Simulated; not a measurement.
Reactions of ClF2HSSi (`F[Si](F)(S)Cl`).

Computed with an electronic-structure code on PBE0-D4/def2-TZVP structures; ΔE is electronic, products minus reactants. CCSD(T)/CBS is the MP2 limit (def2-TZVPP, def2-QZVPP) plus CCSD(T) − MP2 in def2-TZVPP, frozen cores. This one scheme is used for every species. def2 core potentials past Kr. For Ga, I outer-core shells are correlated without core-valence functions, which leaves a few kJ/mol of doubt a bond. Scalar relativity is left out up to krypton. Each species was taken in one conformer, which may not be the lowest.

```json
{"reaction": "`F[Si](F)(S)Cl` + H₂ → `F[SiH](F)Cl` + H₂S", "CCSD/CBS(def2) (eV)": "0.31", "CCSD(T)/CBS(def2) (eV)": "0.37"}
{"reaction": "`F[Si](F)(S)Cl` + `C=CC[SiH3]` → `F[Si](F)([SiH3])Cl` + `C=CCS`", "CCSD/CBS(def2) (eV)": "1.14", "CCSD(T)/CBS(def2) (eV)": "1.13"}
{"reaction": "`F[Si](F)(S)Cl` + CH₄ → `C[Si](F)(S)Cl` + H–F", "CCSD/CBS(def2) (eV)": "1.41", "CCSD(T)/CBS(def2) (eV)": "1.39"}
{"reaction": "`F[Si](F)(S)Cl` + HI → `F[Si](F)(Cl)I` + H₂S", "CCSD/CBS(def2) (eV)": "-0.18", "CCSD(T)/CBS(def2) (eV)": "-0.18"}
{"reaction": "`F[Si](F)(S)Cl` + `S[SiH2]Cl` → `F[Si](F)(Cl)S[SiH2]Cl` + H₂S", "CCSD/CBS(def2) (eV)": "-0.02", "CCSD(T)/CBS(def2) (eV)": "-0.04"}
{"reaction": "`F[Si](F)(S)Cl` + H₂S → `F[Si](F)(S)S` + HCl", "CCSD/CBS(def2) (eV)": "0.39", "CCSD(T)/CBS(def2) (eV)": "0.37"}
{"reaction": "`F[Si](F)(S)Cl` + `C#[C][Ga]([F])[F]` → `C#C[Si](F)(F)Cl` + `[F][Ga]([F])[SH]`", "CCSD/CBS(def2) (eV)": "-0.35", "CCSD(T)/CBS(def2) (eV)": "-0.35"}
{"reaction": "`F[Si](F)(S)Cl` + `IC1=C[SiH2]1` → `F[Si](F)(Cl)I` + `SC1=C[SiH2]1`", "CCSD/CBS(def2) (eV)": "-0.25", "CCSD(T)/CBS(def2) (eV)": "-0.24"}
{"reaction": "`F[Si](F)(S)Cl` + silanol → `F[Si](F)(Cl)O[SiH3]` + H₂S", "CCSD/CBS(def2) (eV)": "-0.86", "CCSD(T)/CBS(def2) (eV)": "-0.81"}
{"reaction": "`F[Si](F)(S)Cl` + HCl → `F[Si](S)(Cl)Cl` + H–F", "CCSD/CBS(def2) (eV)": "0.53", "CCSD(T)/CBS(def2) (eV)": "0.49"}
```

Largest T1 diagnostic: 0.015, for `C#[C][Ga]([F])[F]`.

Wall times of runs on species here (2 to 12 atoms): PBE0-D4/def2-TZVPP single point (24 runs), 0.05 to 8 s each on 2 to 4 threads, plus one NVIDIA H100 GPU for one of the runs; PBE0-D4/def2-TZVP vibrational analysis (22 runs), 0.15 s to 4.1 min each on 2 to 4 threads. They ran on various AMD EPYC, Arm Neoverse and Intel Xeon processors (where recorded). Some hosts and some GPUs were shared, so the times are rough. The program was a development build.
